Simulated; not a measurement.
All-electron atom: Am83+ in [Ne] 3s2 (the NIST ground configuration).

Method: scalar-relativistic Kohn-Sham, exchange-only LDA, spin-polarised, spherical densities, point nucleus; computed with a radial shooting solver on a logarithmic mesh with Libxc functionals.

Energy parts (eV):
total: -557139.34
kinetic: 708153.68
electron-nucleus: -1295736.47
Hartree: 35539.08
exchange: -5095.63

Orbitals (lengths in bohr, moments of r in powers of bohr):
orbital  occ.  eigenvalue (eV)  <1/r>
1s          2        -134045.7  130.6
2s          2        -31829.56  31.15
2p          6        -27596.17  25.48
3s          2        -12985.60  12.38

The highest occupied level is 3s at -12985.6 eV. For comparison, the ionisation energy in NIST's Atomic Spectra Database is 13000 eV (theoretical). In exact Kohn-Sham theory the highest level is minus the ionisation energy; the functional's error, spin-orbit coupling or QED terms that a run lacks, the filling of open shells and the uncertainty of a tabulated value can all part the two. Summed over all electrons, <r^2> = 0.06538 bohr^2, which gives a Langevin (diamagnetic) susceptibility term of -0.0518 x 10^-6 cm^3/mol.

Beside tabulated values, note that scalar-relativistic runs lack spin-orbit coupling.

Run time: the run behind this needed 0.1 s of wall time on one thread (processor not recorded).
